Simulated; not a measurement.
Reactions of `OCC[SiH2]S`.

Program: an electronic-structure code. Geometries: PBE0-D4/def2-TZVP. ΔE: electronic, gas phase. CCSD(T)/CBS adds triple-zeta CCSD(T) − MP2 to the extrapolated MP2 energy (def2 sets, frozen cores). This one scheme is used for every species. DFT in def2-TZVPP. For Ge, Se outer-core shells are correlated without core-valence functions, which leaves a few kJ/mol of doubt a bond. Scalar relativity is left out up to krypton. One conformer a species, not always the lowest.

| reaction | B2PLYP (eV) | HF/CBS(def2) (eV) | CCSD(T)/CBS(def2) (eV) |
| --- | --- | --- | --- |
| `OCC[SiH2]S` + NH₃ → `NCCO` + `[SiH3]S` | 0.72 | 0.56 | 0.79 |
| `OCC[SiH2]S` + H₂S → `SC[SiH2]S` + CH₃OH | 0.24 | 0.26 | 0.25 |
| `OCC[SiH2]S` + `[OH][GeH3]` → `[OH][GeH2][SiH2]S` + `CCO` | -0.17 | -0.10 | -0.16 |
| `OCC[SiH2]S` + `CCCCCCCC` → `CCCCCCCCCCO` + `[SiH3]S` | 0.54 | 0.52 | 0.48 |
| `OCC[SiH2]S` + `C=N` → `C=N[SiH2]S` + `CCO` | -0.48 | -0.59 | -0.39 |
| `OCC[SiH2]S` + `N[SiH3]` → `[SiH3]N[SiH2]S` + `CCO` | -0.73 | -0.85 | -0.70 |
| `OCC[SiH2]S` + NH₃ → `N[SiH2]S` + `CCO` | -0.59 | -0.75 | -0.51 |
| `OCC[SiH2]S` + H₂Se → `S[SiH2][SeH]` + `CCO` | -0.66 | -0.72 | -0.65 |

Largest T1 diagnostic: 0.013, for `C=N[SiH2]S`.

Wall times of runs on species here: PBE0-D4/def2-TZVP vibrational analysis (14 runs), 2.9 s to 4.9 min each. They ran on 2 to 4 threads of various AMD EPYC, Arm Neoverse and Intel Xeon processors (where recorded). Some shared hosts; development build.
